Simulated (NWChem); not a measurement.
|  | SMILES | formula | geometry optimised at |
|---|---|---|---|
| A | FC1(F)OCC1 | C3H4F2O | B3LYP/6-31G* (spherical d) |
| B | F/C(OC)=C\F | C3H4F2O | B3LYP/6-31G* (spherical d) |
| C | CC[Se]O | C2H6OSe | B3LYP/6-31G* (spherical d) |
| D | CO[Se]C | C2H6OSe | B3LYP/6-31G* (spherical d) |

Task: Rank by dipole moment, lowest first, as NWChem gives it at CAM-B3LYP/def2-TZVP. Flexible species stand in one conformer each, which need not be the lowest.

Result: D (1.94 D), C (2.22 D), B (2.80 D), A (3.55 D)
